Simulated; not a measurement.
Values are calculated unless marked as measured or tabulated.
U VII, configuration [Hg] 5f1 6p5 (not the ground configuration). Code: a radial shooting solver on a logarithmic mesh with Libxc functionals. Model: non-relativistic Kohn-Sham, PBE, spin-polarised, spherical densities, point nucleus; open shells are filled with parallel spins first (spin-orbit coupling, left out, can overturn this in heavy ions); relativity is left out, which matters for an element this heavy.

Unscreened Slater integrals over Kohn-Sham orbitals (eV). They are taken over the spin-up orbitals.

F0(5f,5f): 21.287
F2(5f,5f): 10.908
F4(5f,5f): 7.2201
F6(5f,5f): 5.3344
F0(5f,6p): 16.436
F2(5f,6p): 7.1670
G2(5f,6p): 3.9733
G4(5f,6p): 3.1163
F0(5f,6s): 17.403
G3(5f,6s): 4.2497
F0(5f,5d): 23.980
F2(5f,5d): 11.886
F4(5f,5d): 7.7975
G1(5f,5d): 14.417
G3(5f,5d): 8.9824
G5(5f,5d): 6.4353
F0(6p,6p): 14.401
F2(6p,6p): 7.9894
F0(6p,6s): 14.941
G1(6p,6s): 10.392
F0(6p,5d): 17.396
F2(6p,5d): 5.9436
G1(6p,5d): 1.6004
G3(6p,5d): 1.6153
F0(6s,6s): 15.575
F0(6s,5d): 18.561
G2(6s,5d): 2.1575
F0(5d,5d): 28.147
F2(5d,5d): 14.994
F4(5d,5d): 10.246

Derived for the open shells (J is the average intra-shell exchange parameter used in DFT+U). 5f: F4/F2 = 0.662, F6/F2 = 0.489, J = (286 F2 + 195 F4 + 250 F6)/6435 = 0.9108 eV. 6p: J = F2/5 = 1.598 eV.

The calculation behind this needed 0.18 s of wall time on one thread (processor not recorded).
